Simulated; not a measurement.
Reactions of CH4AlFOS, SMILES `C[O][Al]([F])[SH]`.

Computed with an electronic-structure code on PBE0-D4/def2-TZVP structures; ΔE is electronic, products minus reactants. CBS: MP2 limit from def2 TZ/QZ plus the TZ coupled-cluster correction, frozen cores. Small cases extrapolate CCSD(T) itself. Elements past krypton have def2 core potentials. For Br, Ga, Sn outer-core shells are correlated without core-valence functions, which leaves a few kJ/mol of doubt a bond. Scalar relativity is left out up to krypton. One conformer a species, not always the lowest. Close contacts that the SMILES don't draw, and that count in the energies: H···Al 2.02 Å in `B[NH][Al]([F])[SH]`.

| reaction | MP2/CBS(def2) (kcal/mol) | CCSD(T)/CBS(def2) (kcal/mol) |
| --- | --- | --- |
| `C[O][Al]([F])[SH]` + H₂O → `C[O][Al]([OH])[SH]` + H–F | 12.3 | 12.6 |
| `C[O][Al]([F])[SH]` + `[NH2][Ga]([NH2])[Cl]` → `C[O][Al]([F])[Cl]` + `[NH2][Ga]([NH2])[SH]` | -3.1 | -2.8 |
| `C[O][Al]([F])[SH]` + `[SiH3]OBS` → `C[O][Al]([F])[O][SiH3]` + `SBS` | -0.9 | -0.2 |
| `C[O][Al]([F])[SH]` + H₂O → `C[O][Al]([OH])[F]` + H₂S | -4.2 | -4.5 |
| `C[O][Al]([F])[SH]` + HBr → `C[O][Al]([F])[Br]` + H₂S | -11.8 | -11.4 |
| `C[O][Al]([F])[SH]` + `BNCO` → `BNCOC` + `[OH][Al]([F])[SH]` | -3.1 | -2.7 |
| `C[O][Al]([F])[SH]` + silanol → `[F][Al]([SH])[O][SiH3]` + CH₃OH | -6.3 | -6.6 |
| `C[O][Al]([F])[SH]` + `[NH2][SnH2][OH]` → `[NH2][Al]([F])[SH]` + `C[O][SnH2][OH]` | 3.6 | 3.5 |
| `C[O][Al]([F])[SH]` + `BN` → `B[NH][Al]([F])[SH]` + CH₃OH | 15.1 | 14.6 |
| `C[O][Al]([F])[SH]` + H₂S → `C[O][Al]([SH])[SH]` + H–F | 15.4 | 16.2 |

Largest T1 diagnostic: 0.014, for `SBS`.

Extrapolated directly: `C[O][Al]([F])[SH]` + H₂O → `C[O][Al]([OH])[F]` + H₂S.

Wall-clock times of runs on species here (2 to 13 atoms): PBE0-D4/def2-TZVP relaxation (26 runs), 0.6 to 59 s each on 2 to 4 threads, plus one NVIDIA H100 GPU for 4 of the runs; PBE0-D4/def2-TZVP vibrational analysis (21 runs), 0.8 s to 4 min each on 2 to 4 threads. They ran on various AMD EPYC, Arm Neoverse and Intel Xeon processors (where recorded). Some hosts and some GPUs were shared, so the times are rough. The program was a development build.
